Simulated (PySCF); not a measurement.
C2H6ClGe, charge +1, singlet, at a GFN2-xTB geometry (a state made from the parent by changing its charge); PBE/3-21G (PySCF).

The PySCF input:
```python
from pyscf import gto, scf, dft

mol = gto.Mole()
mol.atom = '''
    C    -1.619831   -1.349669    0.287599
    Ge    0.036458   -0.261584    0.064994
    C     1.928499   -0.859630    0.263586
    Cl   -0.239774    1.716982   -0.428055
    H    -1.589496   -1.878934    1.241421
    H    -1.675737   -2.085214   -0.517536
    H    -2.487493   -0.689192    0.247637
    H     2.590702   -0.068295   -0.091352
    H     2.129092   -1.065275    1.317156
    H     2.090406   -1.775304   -0.307328
'''
mol.basis = '3-21g'
mol.charge = 1
mol.spin = 0
mol.verbose = 4
mol.build()

mf = dft.RKS(mol)
mf.xc = 'pbe'
mf.kernel()
mf.analyze()
```

What the program printed (banner, timings and long lists left out):

```
PySCF version 2.14.0

[INPUT] verbose = 4
[INPUT] num. atoms = 10
[INPUT] num. electrons = 66
[INPUT] charge = 1
[INPUT] spin (= nelec alpha-beta = 2S) = 0
[INPUT] symmetry False subgroup None
[INPUT] Mole.unit = angstrom
[INPUT] Symbol           X                Y                Z      unit          X                Y                Z       unit  Magmom
[INPUT]  1 C     -1.619831000000  -1.349669000000   0.287599000000 AA   -3.061036958080  -2.550504768816   0.543483343699 Bohr   0.0
[INPUT]  2 Ge     0.036458000000  -0.261584000000   0.064994000000 AA    0.068895635049  -0.494322118568   0.122820859740 Bohr   0.0
[INPUT]  3 C      1.928499000000  -0.859630000000   0.263586000000 AA    3.644334941498  -1.624465268460   0.498105350270 Bohr   0.0
[INPUT]  4 Cl    -0.239774000000   1.716982000000  -0.428055000000 AA   -0.453107191791   3.244625740808  -0.808906716251 Bohr   0.0
[INPUT]  5 H     -1.589496000000  -1.878934000000   1.241421000000 AA   -3.003712116092  -3.550670666134   2.345945695284 Bohr   0.0
[INPUT]  6 H     -1.675737000000  -2.085214000000  -0.517536000000 AA   -3.166683986800  -3.940483371109  -0.978001299603 Bohr   0.0
[INPUT]  7 H     -2.487493000000  -0.689192000000   0.247637000000 AA   -4.700680506773  -1.302384127241   0.467966108309 Bohr   0.0
[INPUT]  8 H      2.590702000000  -0.068295000000  -0.091352000000 AA    4.895717250363  -0.129058845677  -0.172630260931 Bohr   0.0
[INPUT]  9 H      2.129092000000  -1.065275000000   1.317156000000 AA    4.023400774002  -2.013077997346   2.489064103328 Bohr   0.0
[INPUT] 10 H      2.090406000000  -1.775304000000  -0.307328000000 AA    3.950294829148  -3.354838347845  -0.580765750410 Bohr   0.0

nuclear repulsion = 357.174744216288
number of shells = 39
number of NR pGTOs = 129
number of NR cGTOs = 65
basis = 3-21g
ecp = {}

******** <class 'pyscf.dft.rks.RKS'> ********
method = RKS
initial guess = minao
damping factor = 0
level_shift factor = 0
DIIS = <class 'pyscf.scf.diis.CDIIS'>
diis_start_cycle = 1
diis_space = 8
diis_damp = 0
SCF conv_tol = 1e-09
SCF conv_tol_grad = None
SCF max_cycles = 50
direct_scf = True
direct_scf_tol = 1e-13
XC library pyscf.dft.libxc version 7.1.2
    S. Lehtola, C. Steigemann, M. J. T. Oliveira, and M. A. L. Marques,  SoftwareX 7, 1–5 (2018)
XC functionals = pbe
    J. P. Perdew, K. Burke, and M. Ernzerhof,  Phys. Rev. Lett. 77, 3865 (1996)
    J. P. Perdew, K. Burke, and M. Ernzerhof,  Phys. Rev. Lett. 78, 1396 (1997)
    J. P. Perdew, K. Burke, and M. Ernzerhof,  Phys. Rev. Lett. 77, 3865 (1996)
    J. P. Perdew, K. Burke, and M. Ernzerhof,  Phys. Rev. Lett. 78, 1396 (1997)
radial grids:
    Treutler-Ahlrichs [JCP 102, 346 (1995); DOI:10.1063/1.469408] (M4) radial grids

becke partition: Becke, JCP 88, 2547 (1988); DOI:10.1063/1.454033
pruning grids: <function nwchem_prune>
grids dens level: 3
symmetrized grids: False
atomic radii adjust function: <function treutler_atomic_radii_adjust>
small_rho_cutoff = 0
Set gradient conv threshold to 3.16228e-05
Initial guess from minao.
tot grids = 126608
init E= -2601.65840341769
  HOMO = -0.358156999068115  LUMO = -0.149365011531293  gap/eV = 5.68152
cycle= 1 E= -2603.3862820515  delta_E= -1.73  |g|= 0.475  |ddm|= 2.73
  HOMO = -0.448174814827059  LUMO = -0.363858342859238  gap/eV = 2.29437
cycle= 2 E= -2603.2382790812  delta_E= 0.148  |g|= 0.818  |ddm|= 1.54
  HOMO = -0.480163149538186  LUMO = -0.328193979788145  gap/eV = 4.13529
cycle= 3 E= -2603.45920073964  delta_E= -0.221  |g|= 0.135  |ddm|= 1.04
  HOMO = -0.475294068990715  LUMO = -0.329336482759265  gap/eV = 3.97171
cycle= 4 E= -2603.4649213888  delta_E= -0.00572  |g|= 0.0357  |ddm|= 0.224
  HOMO = -0.476038582849223  LUMO = -0.328520106959805  gap/eV = 4.01418
cycle= 5 E= -2603.46534532524  delta_E= -0.000424  |g|= 0.00268  |ddm|= 0.0477
  HOMO = -0.476582121803641  LUMO = -0.329064197256283  gap/eV = 4.01417
cycle= 6 E= -2603.46534747094  delta_E= -2.15e-06  |g|= 0.000822  |ddm|= 0.00457
  HOMO = -0.476511684852379  LUMO = -0.328932072857586  gap/eV = 4.01585
cycle= 7 E= -2603.46534775069  delta_E= -2.8e-07  |g|= 0.000132  |ddm|= 0.00127
  HOMO = -0.476524814068971  LUMO = -0.328932941905455  gap/eV = 4.01618
cycle= 8 E= -2603.46534775761  delta_E= -6.92e-09  |g|= 1.5e-05  |ddm|= 0.00021
  HOMO = -0.47652431156468  LUMO = -0.328932116336275  gap/eV = 4.01619
cycle= 9 E= -2603.46534775771  delta_E= -9.73e-11  |g|= 8.26e-06  |ddm|= 2.98e-05
  HOMO = -0.476524047258712  LUMO = -0.328931726635938  gap/eV = 4.01619
Extra cycle  E= -2603.46534775765  delta_E= 5.82e-11  |g|= 1.66e-05  |ddm|= 2.84e-05
converged SCF energy = -2603.46534775765
**** SCF Summaries ****
Total Energy =                       -2603.465347757650306
Nuclear Repulsion Energy =             357.174744216287820
One-electron Energy =                -4318.634481656766184
Two-electron Energy =                 1357.994389682828114
Two-electron Coulomb Energy =         1477.312779950807226
DFT Exchange-Correlation Energy =     -119.318390267979169
HOMO-LUMO gap [eV] =                     4.016191610053918
**** MO energy ****
MO #1   energy= -394.755150411678  occ= 2
MO #2   energy= -100.172876439713  occ= 2
MO #3   energy= -49.2012925231232  occ= 2
MO #4   energy= -43.7127471541294  occ= 2
MO #5   energy= -43.7111454825712  occ= 2
MO #6   energy= -43.7103042790655  occ= 2
MO #7   energy= -10.0537988989011  occ= 2
MO #8   energy= -10.053777050166   occ= 2
MO #9   energy= -9.32201787280424  occ= 2
MO #10  energy= -7.15736692978598  occ= 2
MO #11  energy= -7.14929953276781  occ= 2
MO #12  energy= -7.145845567534    occ= 2
MO #13  energy= -6.18547191250359  occ= 2
MO #14  energy= -4.38122753606188  occ= 2
MO #15  energy= -4.37698253612577  occ= 2
MO #16  energy= -4.37025159602809  occ= 2
MO #17  energy= -1.25548397716861  occ= 2
MO #18  energy= -1.24777297046935  occ= 2
MO #19  energy= -1.24755086106924  occ= 2
MO #20  energy= -1.24651224805575  occ= 2
MO #21  energy= -1.24362422093705  occ= 2
MO #22  energy= -0.988646485184601 occ= 2
MO #23  energy= -0.854744403165721 occ= 2
MO #24  energy= -0.836711926718944 occ= 2
MO #25  energy= -0.670951501094355 occ= 2
MO #26  energy= -0.581748776484583 occ= 2
MO #27  energy= -0.57973053745198  occ= 2
MO #28  energy= -0.573330075707603 occ= 2
MO #29  energy= -0.567003061043133 occ= 2
MO #30  energy= -0.537244894506619 occ= 2
MO #31  energy= -0.526421619073693 occ= 2
MO #32  energy= -0.5139898825134   occ= 2
MO #33  energy= -0.476524047258712 occ= 2
MO #34  energy= -0.328931726635938 occ= 0
MO #35  energy= -0.265030026738498 occ= 0
MO #36  energy= -0.175084518018694 occ= 0
MO #37  energy= -0.116050327375119 occ= 0
MO #38  energy= -0.0783241550815572 occ= 0
MO #39  energy= -0.0455954973418815 occ= 0
MO #40  energy= -0.0411974022757344 occ= 0
MO #41  energy= -0.0387012449133364 occ= 0
 ** Mulliken pop on meta-lowdin orthogonal AOs  **
 ** Mulliken pop  **
 ** Mulliken atomic charges  **
charge of    0C =     -0.47359
charge of    1Ge =      0.96263
charge of    2C =     -0.47357
charge of    3Cl =     -0.04907
charge of    4H =      0.17300
charge of    5H =      0.17469
charge of    6H =      0.16911
charge of    7H =      0.16919
charge of    8H =      0.17486
charge of    9H =      0.17274

WARN: System has nonzero charge 1; the dipole moment is origin-dependent.
Location of origin: [0. 0. 0.]

Dipole moment(X, Y, Z, Debye):  0.50224, -3.58874,  0.89940
```
